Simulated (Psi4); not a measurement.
CH4AlFOS, singlet, geometry from GFN2-xTB (such geometries of metal compounds can be far from the true shape).

Psi4 was given this input:
```
memory 2 GB

molecule {
0 1
  Al   -0.02416367    0.72131613    0.43457318
  F     0.55291913    2.26748948    0.37072105
  O    -0.98356104    0.18006573    1.65084786
  H    -1.51096089    0.08576602    2.43018547
  S     0.51726961   -0.66082103   -1.17535882
  C    -0.34266877   -2.20455495   -0.67448126
  H    -0.87054676   -2.05999989    0.26111045
  H     0.40700247   -2.98195662   -0.56787558
  H    -1.03945201   -2.46838426   -1.46351523
}

set basis cc-pvdz
set freeze_core true

energy('qcisd(t)')
print_variables()
```

Question: What number of basis functions does QCISD(T)/cc-pVDZ in Psi4 1.11 give?

Answer: 98

Question: Estimate the MP2 correlation energy that QCISD(T)/cc-pVDZ returns for this input.

Answer: -0.7075 Eh

Question: What nuclear repulsion energy does QCISD(T)/cc-pVDZ give?

Answer: 276.6188 Eh

Question: Give the total energy at the level QCISD(T)/cc-pVDZ.

Answer: -854.885063 Ha
